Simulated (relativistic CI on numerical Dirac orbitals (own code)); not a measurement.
## Sensitivity of the levels of Cm³¹⁺ to α and to the nuclear radius

Method of calculation: Dirac-Coulomb-Breit CI, KLI orbitals optimised for each configuration, derivatives by finite differences, unscaled Slater integrals, QED left out (own radial code, finite nucleus).

Configurations in the expansion (outside the closed core [Kr] 4d10 4f14): 5s²5p³, 5s5p⁴, 5s²5p²5d, 5p⁵, 5s²5p5d², 5s5p³5d, 5s²5p²5f, 5p³5d². Levels of other configurations are missing.

With x = (α/α₀)² − 1 an excitation energy changes as ω = ω₀ + qx; K = 2q/ω₀ is the relative enhancement. Terms are leading LS components, so labels can repeat. The field-shift factor is F = δν/δ⟨r²⟩ for the transition from the lowest level.

Lowest level 5s²5p³ ²P°3/2.

```tsv
Level	ω₀ (cm⁻¹)	q (cm⁻¹)	K	F (GHz/fm²)
5s²5p³ ⁴S°3/2	704790	1.078e+06	3.06	-698
5s²5p³ ²D°5/2	734799	1.076e+06	2.93	-697
5s²5p³ ²P°1/2	774363	1.078e+06	2.78	-695
5s²5p²5d ²D3/2	953868	46530	0.0976	39.3
5s²5p²5d ²D5/2	1122893	223900	0.399	-118
5s5p⁴ ⁴P5/2	1335924	1.194e+06	1.79	-5010
5s5p⁴ ²S1/2	1419943	1.234e+06	1.74	-5120
5s5p⁴ ²P3/2	1432200	1.217e+06	1.7	-4910
5s²5p³ ²P°3/2	1484862	2.157e+06	2.91	-1420
5s²5p²5d ²F5/2	1658723	1.121e+06	1.35	-626
5s²5p²5d ⁴D1/2	1661311	1.126e+06	1.36	-649
5s²5p²5d ⁴F3/2	1661825	1.131e+06	1.36	-712
5s²5p²5d ²G7/2	1689335	1.121e+06	1.33	-613
5s²5p²5d ²D5/2	1768932	1.108e+06	1.25	-663
5s²5p²5d ²D3/2	1777528	1.115e+06	1.25	-911
5s²5p²5d ²P1/2	1783103	1.119e+06	1.26	-797
5s²5p²5d ⁴D7/2	1787509	1.255e+06	1.4	-600
5s²5p²5d ²P3/2	1819805	1.328e+06	1.46	-988
5s²5p²5d ²G9/2	1821783	1.252e+06	1.37	-597
5s²5p²5d ²D5/2	1832700	1.303e+06	1.42	-862
5s²5p²5d ²F7/2	1907796	1.265e+06	1.33	-608
5s²5p²5d ²D5/2	1909167	1.252e+06	1.31	-715
5s²5p²5d ²D3/2	1917128	1.276e+06	1.33	-716
```

At this charge energies of transitions that change n are usually good to better than 1 %, and those within a shell (Δn = 0) to a few per cent.
